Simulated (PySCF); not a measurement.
CH₈InP, neutral, multiplicity 1. Atoms are numbered in the order given.

```xyz
11

In    -0.4793    -0.1292     0.5104
H      0.1746    -1.5063     1.3690
H     -1.9856    -0.3123    -0.3607
C      0.2840     1.8832     0.9454
H     -0.2208     2.2793     1.8409
H      0.0844     2.5706     0.1095
H      1.3659     1.8609     1.1453
P      1.1741    -0.5330    -1.8367
H      2.5895    -0.4914    -1.7162
H      1.0665     0.3643    -2.9335
H      1.0963    -1.7377    -2.5862
```
Charge 0, spin multiplicity 1.

Geometry: B3LYP-D3(BJ)/def2-SVP. The structure was generated by enumeration; whether it is a known compound was not checked. The def2 effective core potentials stand for the cores of In; spin–orbit coupling is left out.

All values below come from TDDFT-B3LYP/def2-SVPD run with PySCF.

Vertical excitations. 

```csv
state,energy (eV),λ (nm),f,main pairs
S1,5.34,232,0.003,HOMO→LUMO 97 %
S2,5.67,219,0.000,HOMO−1→LUMO 97 %
S3,5.81,214,0.047,HOMO→LUMO+1 97 %
S4,5.90,210,0.000,HOMO→LUMO+2 99 %
S5,6.11,203,0.001,HOMO−1→LUMO+1 98 %
S6,6.16,201,0.003,HOMO→LUMO+3 90 %
S7,6.28,198,0.026,HOMO−1→LUMO+2 89 %
S8,6.46,192,0.063,HOMO−1→LUMO+3 97 %
S9,6.81,182,0.200,HOMO→LUMO+4 81 %
S10,6.97,178,0.152,HOMO→LUMO+5 86 %
T1,5.11,242,0,HOMO→LUMO 91 %
T2,5.34,232,0,HOMO−1→LUMO 92 %
T3,5.44,228,0,"HOMO→LUMO+1 73 %, HOMO→LUMO+4 17 %"
T4,5.81,213,0,"HOMO→LUMO+2 78 %, HOMO−1→LUMO+4 17 %"
```
Triplets are in the Tamm–Dancoff approximation, which puts them higher than full response would, so one can lie above its singlet here.
